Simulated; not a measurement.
Reactions of CH3ClF2OSi (`OC(F)(F)[SiH2]Cl`).

Calculated with an electronic-structure code (gas phase, PBE0-D4/def2-TZVP geometries, no zero-point term in ΔE). CCSD(T)/CBS adds triple-zeta CCSD(T) − MP2 to the extrapolated MP2 energy (def2 sets, frozen cores). This one scheme is used for every species. DFT in def2-TZVPP. B3LYP here is the variant with VWN-RPA as its local correlation; programs differ in this. Elements past krypton have def2 core potentials. For Se, Te outer-core shells are correlated without core-valence functions, which leaves a few kJ/mol of doubt a bond. Scalar relativity is left out up to krypton. Each species was taken in one conformer, which may not be the lowest.

```csv
reaction,B3LYP-D4 (kJ/mol),PBE-D4 (kJ/mol),PBE0-D4 (kJ/mol)
`OC(F)(F)[SiH2]Cl` + H₂ → `OC(F)(F)[SiH3]` + HCl,72,73,72
`OC(F)(F)[SiH2]Cl` + H–F → `OC(F)(F)F` + `[SiH3]Cl`,1,3,-6
`OC(F)(F)[SiH2]Cl` + `CC[SiH2][TeH]` → `C[SiH2]C(O)(F)F` + `ClC[SiH2][TeH]`,108,104,109
`OC(F)(F)[SiH2]Cl` + `CC(N)=O` → `CC(=O)N[SiH2]Cl` + `OC(F)F`,-92,-85,-94
`OC(F)(F)[SiH2]Cl` + H₂S → `S[SiH2]Cl` + `OC(F)F`,-91,-93,-99
`OC(F)(F)[SiH2]Cl` + `COC1CO1` → `Cl[SiH2]OC1CO1` + `CC(O)(F)F`,-197,-184,-197
`OC(F)(F)[SiH2]Cl` + NH₃ → `N[SiH2]C(O)(F)F` + HCl,37,41,40
`OC(F)(F)[SiH2]Cl` + `NB[Se][SiH3]` → `N[SiH2]C(O)(F)F` + `[SiH3][Se]BCl`,73,73,74
`OC(F)(F)[SiH2]Cl` → `OC(F)(F)Cl` + `[SiH2]`,367,366,376
`OC(F)(F)[SiH2]Cl` + `NCS` → `NC(S)[SiH2]Cl` + `OC(F)F`,-30,-32,-35
```

(1) Give the CCSD(T)/CBS values in the same order. (Best estimate.)

Largest T1 diagnostic: 0.014, for `CC(N)=O`.

Results:

(1) Computed: 72, 6, 110, -101, -95, -207, 37, 69, 371, -33 kJ/mol.

Wall times of runs on species here (2 to 12 atoms): PBE0-D4/def2-TZVPP single point (26 runs), 0.05 to 4.4 s each on 2 to 4 threads, plus one NVIDIA H100 GPU for one of the runs; CCSD(T)/def2-TZVPP single point (26 runs), 0.1 s to 5.4 min each on 2 to 4 threads, plus one NVIDIA H100 GPU for one of the runs. They ran on various AMD EPYC, Arm Neoverse and Intel Xeon processors (where recorded). Some hosts and some GPUs were shared with other jobs. The program was a development build.
